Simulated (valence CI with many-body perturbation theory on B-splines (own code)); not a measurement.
## Ts¹⁰⁴⁺: E2, M1, M2 decay

Computed by relativistic CI+MBPT: three valence electrons over a frozen Dirac-Fock core [Ne], radial functions for each j: 11 s, 11 p, 10 d, 8 f, 5 g, 2 h, with the one-electron correlation potential Σ1 (screened to all orders), the two-electron term Σ2, the three-electron term Σ3, Breit, model QED; selected single and double excitations, second order for the rest, scaled by the run's own slope (own B-spline code, finite nucleus).

The last digits are not significant, and no measured levels were compared; by estimate large intervals hold to a few tenths of a per cent, small ones and those within an open d or f shell to about a per cent. The start configuration was taken from a lighter ion of the sequence.

Lines 1 to 50 of 55 in falling wavelength, among levels below 1058.3 Ry, chosen from the decays that carry over 1 % of a level's rate. Wavelengths and rates use the calculated energies. Electric multipoles are in the length gauge, E1 and E2 with the static RPA response of the core. Weak lines are less certain than strong ones. Lines between different terms over intervals too small for the method are left out, as are lines whose strength nearly cancels.

Levels are named by their leading jj configuration (3d3/2^4 stands for four electrons in 3d with j = 3/2), which in mixed levels can hold well under half, so a name can repeat and another be missing. Letters in brackets count levels of one name in rising energy.

```tsv
λ vac (Å)	Upper	Lower	Type	A (s⁻¹)	Branch %
3.232	(3s 3p3/2 3d5/2) J=9/2	(3s 3p1/2 3d5/2) J=5/2 [b]	E2	3.89e+09	1.3
3.215	(3s 3p3/2 3d5/2) J=9/2	(3s 3p1/2 3d5/2) J=7/2	M1	2.19e+11	74.8
3.215	(3s 3p3/2 3d5/2) J=9/2	(3s 3p1/2 3d5/2) J=7/2	E2	2.21e+10	7.5
3.215	(3s 3p1/2 3p3/2) J=3/2 [a]	(3s 3p1/2^2) J=1/2	M1	2.30e+11	6.6
3.191	(3s 3p3/2 3d5/2) J=9/2	(3s 3p1/2 3d5/2) J=5/2 [a]	E2	4.23e+10	14.5
3.189	(3s 3p3/2 3d5/2) J=7/2 [a]	(3s 3p1/2 3d5/2) J=5/2 [b]	M1	1.38e+11	1.4
3.187	(3s 3p1/2 3p3/2) J=5/2	(3s 3p1/2^2) J=1/2	E2	5.61e+10	61.4
3.163	(3s^2 3p3/2) J=3/2	(3s^2 3p1/2) J=1/2	M1	2.18e+11	41.8
3.163	(3s^2 3p3/2) J=3/2	(3s^2 3p1/2) J=1/2	E2	6.73e+10	12.9
3.150	(3s 3p3/2 3d5/2) J=1/2	(3s 3p1/2 3d5/2) J=3/2	M1	2.21e+11	2.4
2.940	(3s 3p1/2 3p3/2) J=5/2	(3s^2 3p1/2) J=1/2	M2	2.63e+09	2.9
2.701	(3p1/2 3d3/2 3d5/2) J=7/2 [a]	(3s 3p1/2 3d5/2) J=7/2	E2	5.46e+10	1.0
2.700	(3s 3p1/2 3d3/2) J=5/2	(3s^2 3p1/2) J=1/2	E2	1.05e+11	63.9
2.699	(3p1/2 3d3/2 3d5/2) J=9/2	(3s 3p1/2 3d5/2) J=5/2 [b]	E2	7.88e+10	1.8
2.687	(3p1/2 3d3/2 3d5/2) J=9/2	(3s 3p1/2 3d5/2) J=7/2	E2	4.93e+10	1.1
2.680	(3p1/2^2 3d3/2) J=3/2	(3s 3p1/2^2) J=1/2	E2	1.55e+11	23.9
2.673	(3p1/2 3d3/2 3d5/2) J=3/2 [a]	(3s 3p1/2 3d5/2) J=5/2 [a]	E2	1.00e+11	1.2
2.669	(3p1/2 3d3/2 3d5/2) J=1/2	(3s 3p1/2 3d5/2) J=5/2 [a]	E2	1.16e+11	2.3
2.350	(3p1/2 3d5/2^2) J=7/2	(3s 3p1/2 3d5/2) J=3/2	E2	1.87e+11	2.1
2.347	(3s 3p3/2 3d5/2) J=7/2 [a]	(3s^2 3p3/2) J=3/2	E2	1.89e+11	1.9
2.344	(3s 3d5/2^2) J=5/2	(3s^2 3d5/2) J=5/2	E2	1.94e+11	1.9
2.343	(3p1/2 3d3/2 3d5/2) J=7/2 [a]	(3s 3p1/2 3d3/2) J=5/2	E2	2.03e+11	3.8
2.343	(3p1/2 3d5/2^2) J=9/2	(3s 3p1/2 3d5/2) J=5/2 [b]	E2	2.36e+11	2.9
2.342	(3s 3p3/2 3d5/2) J=3/2 [a]	(3s^2 3p3/2) J=3/2	E2	3.99e+11	1.1
2.340	(3p1/2 3d5/2^2) J=3/2	(3s 3p1/2 3d5/2) J=3/2	E2	3.49e+11	3.6
2.337	(3p1/2 3d5/2^2) J=5/2	(3s 3p1/2 3d5/2) J=3/2	E2	1.02e+11	1.1
2.337	(3s 3d5/2^2) J=7/2	(3s^2 3d5/2) J=5/2	E2	6.44e+11	5.3
2.335	(3p1/2 3d5/2^2) J=5/2	(3s 3p1/2 3d5/2) J=5/2 [b]	E2	4.18e+11	4.6
2.334	(3p1/2 3d5/2^2) J=9/2	(3s 3p1/2 3d5/2) J=7/2	E2	3.88e+11	4.8
2.334	(3s 3p1/2 3d5/2) J=5/2 [b]	(3s^2 3p1/2) J=1/2	E2	3.61e+11	8.1
2.333	(3p1/2 3d3/2 3d5/2) J=9/2	(3s 3p1/2 3d3/2) J=5/2	E2	2.99e+11	6.8
2.332	(3s 3d5/2^2) J=3/2	(3s^2 3d5/2) J=5/2	E2	5.32e+11	4.1
2.332	(3s 3p1/2 3d5/2) J=3/2	(3s^2 3p1/2) J=1/2	E2	3.91e+11	5.0
2.328	(3p1/2 3d3/2 3d5/2) J=1/2	(3p1/2^2 3p3/2) J=3/2	E2	6.62e+10	1.3
2.327	(3p1/2^2 3d5/2) J=5/2	(3s 3p1/2^2) J=1/2	E2	3.11e+11	7.0
2.326	(3p1/2 3d5/2^2) J=5/2	(3s 3p1/2 3d5/2) J=7/2	E2	1.11e+11	1.2
2.326	(3p1/2 3d3/2 3d5/2) J=7/2 [a]	(3s 3p1/2 3d3/2) J=3/2 [a]	E2	8.60e+10	1.6
2.326	(3p1/2 3d5/2^2) J=7/2	(3s 3p1/2 3d5/2) J=5/2 [a]	E2	3.89e+11	4.4
2.325	(3s 3p3/2 3d5/2) J=1/2	(3s^2 3p3/2) J=3/2	E2	3.85e+11	4.2
2.323	(3p1/2 3d3/2 3d5/2) J=5/2 [a]	(3s 3p1/2 3d3/2) J=3/2 [a]	E2	1.62e+11	1.3
2.319	(3s 3d5/2^2) J=1/2	(3s^2 3d5/2) J=5/2	E2	4.62e+11	1.6
2.318	(3p1/2 3d3/2 3d5/2) J=3/2 [a]	(3s 3p1/2 3d3/2) J=3/2 [a]	E2	2.19e+11	2.7
2.316	(3p1/2 3d5/2^2) J=3/2	(3s 3p1/2 3d5/2) J=5/2 [a]	E2	1.91e+11	2.0
2.315	(3p1/2 3d3/2 3d5/2) J=1/2	(3s 3p1/2 3d3/2) J=3/2 [a]	E2	2.43e+11	4.7
1.876	(3s^2 4p1/2) J=1/2	(3s^2 3p3/2) J=3/2	E2	3.10e+12	1.3
1.515	(3s^2 4p3/2) J=3/2	(3s^2 3p3/2) J=3/2	E2	2.15e+12	1.4
1.515	(3s 3p1/2 4p3/2) J=3/2 [a]	(3s 3p1/2 3p3/2) J=3/2 [a]	E2	1.70e+12	1.0
1.025	(3s^2 4p3/2) J=3/2	(3s^2 3p1/2) J=1/2	E2	1.83e+12	1.2
0.9904	(3s 3p1/2 4d3/2) J=3/2 [a]	(3s^2 3p1/2) J=1/2	E2	4.74e+12	1.3
0.9883	(3s 3p1/2 4d3/2) J=5/2	(3s^2 3p1/2) J=1/2	E2	1.34e+13	5.0
```

Time and hardware: the run behind this took 92 s of wall time on one thread of Arm Neoverse V1. The host was shared with other jobs.
